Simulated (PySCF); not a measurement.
Geometry:
```
atom   x (Å)   y (Å)   z (Å)
  C1  -2.698   0.443   0.953
  C2  -2.240   0.550  -0.477
  O3  -2.881   1.132  -1.325
 Si4  -0.604  -0.266  -0.981
  C5   0.045  -1.729   0.034
  C6   0.800  -0.439   0.305
  O7   2.108  -0.406  -0.134
 Si8   3.113   0.843  -0.354
  H9  -1.904   0.764   1.623
 H10  -2.920  -0.601   1.171
 H11  -3.591   1.043   1.115
 H12  -0.236  -0.160  -2.378
 H13  -0.506  -2.147   0.865
 H14   0.629  -2.478  -0.481
 H15   0.693  -0.018   1.304
 H16   4.265   0.124  -0.870
 H17   2.544   1.813  -1.294
 H18   3.373   1.537   0.912
```

How the numbers were obtained: coordinates at the GFN2-xTB level, PBE0/pcSseg-1 with gauge-including orbitals, in PySCF (no relativistic terms, equivalent nuclei averaged, a single conformation, no solvent model).

References, each an isolated molecule treated in the same way: TMS for 13C (σref 186.93), 1H (σref 31.72), 29Si (σref 349.16); H2O for 17O (σref 336.08).

```
      atoms  nucleus  count  δ (ppm)
         C1      13C      1     37.6
H16/H17/H18       1H      3     4.78
         C5      13C      1     12.0
        Si8     29Si      1    -36.2
        H12       1H      1        ?
         C6      13C      1     60.9
         O3      17O      1        ?
        Si4     29Si      1   -137.2
        H13       1H      1     1.57
 H9/H10/H11       1H      3     2.12
        H14       1H      1     1.10
        H15       1H      1        ?
         C2      13C      1        ?
         O7      17O      1     23.3
```

Problem. Complete the table.

Solution. 
- C2: 241.4 ppm, carbonyl carbon
- H15: 4.59 ppm, hydrogen on a three-membered-ring carbon; its carbon carries O, an electronegative neighbour
- H12: 3.25 ppm, hydrogen on a silicon bonded to 3 C, in a 3-membered ring
- O3: 858.9 ppm, carbonyl oxygen

Shifts are as computed. Against solution values, carbons near 30 ppm lie about +3 ppm off and those near 130 ppm about +5 ppm. Of 1309 compounds with measured shifts, 239 miss one by over three times the rms of a fit or turn the order of signals round; such compounds aren't used in these exercises. Unscaled 17O shifts of doubly bonded oxygen tend to come out too high, by tens of ppm or more. Experimental scales use liquid or dissolved standards, which lie at an offset from isolated H2O (liquid H2O: subtract about 36 ppm).

The PBE0/pcSseg-1 NMR shielding run behind this (18 atoms in its input) needed 42 s of wall time on one thread of Arm Neoverse V1, with a peak memory of 0.92 GiB. The host was shared with other jobs, which can slow a run.
